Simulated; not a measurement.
Gas-phase electronic energies from the program, PBE0-D4/def2-TZVP geometries. CCSD(T)/CBS is the MP2 limit (def2-TZVPP, def2-QZVPP) plus CCSD(T) − MP2 in def2-TZVPP, frozen cores. This one scheme is used for every species. Functionals use def2-TZVPP. Scalar relativity is left out up to krypton. Each species was taken in one conformer, which may not be the lowest.

`C[SiH2][NH][ZnH]` + `BO` → `BO[SiH2]C` + `[NH2][ZnH]`  (ligand exchange at the Si–N bond)

`C[SiH2][NH][ZnH]`:

Cartesian coordinates in Å:
```
C -0.160 1.313 -0.623
Si 0.495 0.408 0.878
N 0.191 -1.267 0.678
Zn -0.625 -2.064 -0.744
H 0.336 0.979 -1.540
H 0.018 2.387 -0.528
H -1.238 1.168 -0.739
H -0.162 0.963 2.101
H 1.953 0.708 1.025
H 0.498 -1.871 1.427
H -1.306 -2.723 -1.934
```

`BO`:

Cartesian coordinates in Å:
```
B 0.062 0.163 -0.383
O -0.554 -0.582 0.555
H -0.411 0.147 -1.482
H 1.039 0.807 -0.109
H -0.136 -0.535 1.419
```

`BO[SiH2]C`:

Cartesian coordinates in Å:
```
B 0.586 1.257 -1.784
O 0.774 0.705 -0.573
Si -0.270 0.327 0.665
C -0.172 -1.496 0.994
H -0.520 1.578 -2.138
H 1.544 1.412 -2.491
H 0.167 1.107 1.850
H -1.647 0.737 0.280
H -0.818 -1.765 1.834
H -0.495 -2.069 0.121
H 0.850 -1.792 1.241
```

`[NH2][ZnH]`:

```xyz
5

N    -0.555   -0.363   -0.508
Zn    0.715    0.221    0.652
H    -0.429   -0.232   -1.500
H    -1.532   -0.241   -0.288
H     1.801    0.614    1.644
```

Is it downhill or uphill in electronic energy at CCSD(T)/CBS, and by how much? (An estimate is asked.)

Computed: Downhill: ΔE = -5.2 kcal/mol.

What do these levels give: BLYP-D4, B97M-V, r2SCANh-D4, revPBE, BLYP, r2SCAN, r2SCANh, BHLYP, CCSD/def2-SVP, CCSD(T)/def2-TZVPP, HF/def2-QZVPP, HF/CBS(def2)? (Best estimate.)

The calculation gave: BLYP-D4 -5.5, B97M-V -5.6, r2SCANh-D4 -5.1, revPBE -5.2, BLYP -7.1, r2SCAN -5.3, r2SCANh -5.3, BHLYP -7.1, CCSD/def2-SVP -0.3, CCSD(T)/def2-TZVPP -4.6, HF/def2-QZVPP -8.1, HF/CBS(def2) -8.1 kcal/mol.

Largest T1 diagnostic among the species: 0.016.

In def2-TZVPP, CCSD(T) changes the Hartree–Fock value by +3.2 kcal/mol (the triples alone add +0.5 kcal/mol) and MP2 changes it by +3.2 kcal/mol. The D4 term adds +1.2 kcal/mol with B3LYP and +0.7 kcal/mol with PBE0; it sums over pairs of atoms, weighted by their polarisabilities, and B3LYP, whose exchange is more repulsive, gets the larger term.

B3LYP here is the variant with VWN-RPA as its local correlation; programs differ in this.

Wall times of runs on species here (5 to 11 atoms): CCSD(T)/def2-SVP single point (2 runs), 0.3 to 1.6 s each on 2 threads; PBE0-D4/def2-TZVPP single point (4 runs), 0.65 to 2.9 s each on 2 to 4 threads; B97M-V/def2-TZVPP single point (4 runs), 2.5 to 6.5 s each on 2 to 4 threads; MP2/def2-QZVPP single point, 8.5 s on 2 threads; CCSD(T)/def2-QZVPP single point, 37 s on 2 threads; CCSD(T)/def2-TZVPP single point (2 runs), 2.5 to 98 s each on 2 threads. They ran on AMD EPYC 9R45 or Intel Xeon Platinum 8488C (where recorded). Some hosts were shared, so the times are rough. The program was a development build.
